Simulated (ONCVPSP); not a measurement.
## Plane-wave convergence, ONCV potential for oxygen (O)

| Property | Result |
| --- | --- |
| Element | O (Z = 8) |
| Generator | ONCVPSP 4.0.1 |
| Type | optimised norm-conserving Vanderbilt (ONCV) |
| Functional | PBE |
| Relativity | scalar-relativistic |
| Frozen core | [He] |
| Valence charge | 6 |
| Reference configuration | 2s2 2p2 (charge +2) |
| Partial waves | 2s: rc 0.60 bohr, ncon 3, nbas 7, qcut 14.1 1/bohr, 2 projectors, debl 2.8 Ha; 2p: rc 1.20 bohr, ncon 3, nbas 6, qcut 9.4 1/bohr, 3 projectors, debl 1.8 Ha; d scattering state at 0.28 Ha: rc 1.30 bohr, ncon 5, nbas 9, qcut 6.5 1/bohr, 1 projector |
| Local potential | polynomial inside 0.50 bohr (lpopt 4, dvloc0 0 Ha) |
| Core correction | Teter function fitted to the true core (icmod 2), fcfact 0.2 |

Task: For each optimised wave give the share of its norm inside rc, the residual kinetic energy above qcut (Ha) and the cutoffs (Ha) for errors of 10, 1, 0.1 and 0.01 mHa per electron.

Result:

| wave | norm inside rc | residual KE | 10 mHa | 1 mHa | 0.1 mHa | 0.01 mHa |
| --- | --- | --- | --- | --- | --- | --- |
| 2s | 0.139 | 2.0e-04 | 29.0 | 71.4 | 233.2 | 572.7 |
| s projector 2 | 0.017 | 1.2e-04 | 26.2 | 52.0 | 105.8 | 541.9 |
| 2p | 0.714 | 3.8e-05 | 28.4 | 35.6 | 41.8 | 82.8 |
| p projector 2 | 0.043 | 2.2e-05 | 22.8 | 32.4 | 40.0 | 49.3 |
| p projector 3 | 0.056 | 1.3e-04 | 28.4 | 37.5 | 45.0 | 69.7 |
| d projector 1 | 0.050 | 2.9e-04 | 8.3 | 16.4 | 27.5 | 144.7 |

The occupied waves need 71 Ha and 233 Ha for 1 and 0.1 mHa. Note: ghosts flagged at negative energy: s at -414.8 eV; no localised positive-energy state flagged. A true bound ghost makes a file unfit for plane-wave use. Its largest configuration-test error is +792 meV.

The ONCVPSP run behind this took 3.1 s (wall time) on one thread (processor not recorded).
